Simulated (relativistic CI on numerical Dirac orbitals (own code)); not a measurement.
Electric-dipole transitions in Cm VI

Computed by Dirac-Coulomb-Breit CI, KLI orbitals optimised for each configuration, QED by a radiative potential, valence Slater integrals scaled by 0.85, P86 correlation energy added to each configuration (own radial code, finite nucleus).

CI space (outside the closed core [Rn]): 5f5, 5f4 6d, 5f4 7s, 5f4 7p, 5f4 8s, 5f4 8p, 5f3 7s2. Levels of other configurations are missing.

| λ vac (Å) | Lower | Upper | A (s⁻¹) | gf | Branching (%) |
| --- | --- | --- | --- | --- | --- |
| 753.94 | 5f5 6H°_5/2 [1] | 5f4 6d 6I_7/2 [200] | 1.02e+09 | 6.93e-01 | 91.7 |
| 783.53 | 5f5 6H°_7/2 [2] | 5f4 6d 6I_7/2 [200] | 4.18e+07 | 3.08e-02 | 3.8 |
| 805.18 | 5f5 6H°_7/2 [2] | 5f4 6d 6K_9/2 [198] | 1.20e+06 | 1.17e-03 | 11.8 |
| 811.01 | 5f5 6H°_9/2 [3] | 5f4 6d 6I_7/2 [200] | 2.79e+06 | 2.20e-03 | 0.3 |
| 813.54 | 5f5 6F°_5/2 [4] | 5f4 6d 6I_7/2 [200] | 9.64e+06 | 7.66e-03 | 0.9 |
| 834.22 | 5f5 6H°_9/2 [3] | 5f4 6d 6K_9/2 [198] | 3.56e+05 | 3.71e-04 | 3.5 |
| 837.29 | 5f5 6H°_11/2 [7] | 5f4 6d 6L_13/2 [199] | 3.69e+05 | 5.43e-04 | 15.7 |
| 844.03 | 5f5 6F°_7/2 [8] | 5f4 6d 6I_7/2 [200] | 1.98e+06 | 1.69e-03 | 0.2 |
| 859.36 | 5f5 6H°_11/2 [7] | 5f4 6d 6K_9/2 [198] | 8.73e+05 | 9.66e-04 | 8.6 |
| 869.20 | 5f5 6F°_7/2 [8] | 5f4 6d 6K_9/2 [198] | 9.98e+05 | 1.13e-03 | 9.8 |
| 885.43 | 5f5 6F°_5/2 [12] | 5f4 6d 6I_7/2 [200] | 1.37e+07 | 1.28e-02 | 1.2 |
| 916.42 | 5f5 4I°_9/2 [16] | 5f4 6d 6I_7/2 [200] | 1.12e+07 | 1.13e-02 | 1.0 |
| 929.63 | 5f5 4P°_5/2 [19] | 5f4 6d 6I_7/2 [200] | 2.24e+06 | 2.33e-03 | 0.2 |
| 934.26 | 5f5 4G°_7/2 [20] | 5f4 6d 6I_7/2 [200] | 3.21e+06 | 3.36e-03 | 0.3 |
| 946.17 | 5f5 4I°_9/2 [16] | 5f4 6d 6K_9/2 [198] | 1.24e+06 | 1.66e-03 | 12.2 |
| 948.98 | 5f5 4K°_11/2 [18] | 5f4 6d 6K_9/2 [198] | 1.87e+06 | 2.53e-03 | 18.4 |
| 965.20 | 5f5 4G°_7/2 [20] | 5f4 6d 6K_9/2 [198] | 1.27e+06 | 1.78e-03 | 12.5 |
| 985.83 | 5f5 4F°_5/2 [27] | 5f4 6d 6I_7/2 [200] | 1.66e+06 | 1.94e-03 | 0.1 |
| 987.07 | 5f5 4L°_13/2 [17] | 5f4 6d 6L_11/2 [195] | 6.39e+05 | 1.12e-03 | 33.5 |
| 996.43 | 5f5 4I°_9/2 [31] | 5f4 6d 6I_7/2 [200] | 1.39e+06 | 1.65e-03 | 0.1 |

Terms are leading LS components. Brackets give the number of a level in order of energy, since labels repeat. The list gives strong lines, with weight on those to low levels, without lines whose two gauges differ by over a factor of 2.5, among the lowest 200 of 2854 levels, so that lines to higher ones, which can be the strongest, are missing. Levels whose partners in the same complex of configurations lie outside the list can be far off, and so can their lines. Rates are taken at the computed energies, electric ones in the length gauge.

At this charge configurations can still be misplaced by up to about 7 % of their energy. Levels and lines within the n = 5 or 6 shells can be off by up to 10 % or somewhat more, and those that change n by about 2 %, since core polarisation is missing.

Problem. From the table, what is the radiative lifetime of 5f4 6d 6I_7/2?

Solution. The listed rates from this level add up to about 1.11e+09 s⁻¹, 100 % of its decay; with all channels τ = 9.03e-10 s.

LS names give the leading component of a level, which can be under half, so a name can repeat, a term be missing and a line seem to break the LS rules.

Cost: the run behind this took 3.3 s of wall time on one thread (processor not recorded).
